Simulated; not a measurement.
The numbers below are computed, except where a source is named.
Question: The mean radii <r> (bohr) of the occupied orbitals of an atom or ion are listed with their occupations. Level of theory: Dirac Kohn-Sham, PBEsol, spin-unpolarised, spherical densities, point nucleus (a radial shooting solver on a logarithmic mesh with Libxc functionals).

| orbital | occ. | <r> |
|---|---|---|
| 1s1/2 | 2 | 0.01082 |
| 2s1/2 | 2 | 0.04452 |
| 2p1/2 | 2 | 0.03520 |
| 2p3/2 | 4 | 0.04758 |
| 3s1/2 | 2 | 0.1172 |
| 3p1/2 | 2 | 0.1092 |
| 3p3/2 | 4 | 0.1313 |
| 3d3/2 | 4 | 0.1122 |
| 3d5/2 | 6 | 0.1184 |
| 4s1/2 | 2 | 0.2522 |
| 4p1/2 | 2 | 0.2487 |
| 4p3/2 | 4 | 0.2899 |
| 4d3/2 | 4 | 0.2821 |
| 4d5/2 | 6 | 0.2934 |
| 4f5/2 | 6 | 0.2738 |
| 4f7/2 | 8 | 0.2792 |
| 5s1/2 | 2 | 0.5053 |
| 5p1/2 | 2 | 0.5177 |
| 5p3/2 | 4 | 0.6019 |
| 5d3/2 | 4 | 0.6469 |
| 5d5/2 | 6 | 0.6740 |
| 6s1/2 | 2 | 1.075 |
| 6p1/2 | 2 | 1.170 |
| 6p3/2 | 3 | 1.406 |
| 5f5/2 | 6 | 0.8466 |
| 5f7/2 | 8 | 0.8691 |
| 6d3/2 | 3 | 1.833 |
| 7d3/2 | 1 | 4.442 |

Name the element and its charge. Open shells, if any, fill j = l - 1/2 first.

Answer: Z = 106, seaborgium, charge +3: Sg3+ in [Hg] 5f14 6p5 6d3 7d1. The 1s radius gives Z: for a bare nucleus <r> = (2 gamma + 1)/(2Z) with gamma = sqrt(1 - (Z/c)^2), 0.0107 bohr for Z = 106, and screening makes it slightly larger (0.01082 here). The occupations add up to 103, and the charge is Z minus that.

Time and hardware: the calculation behind this took 0.33 s (wall time) on one thread (processor not recorded).
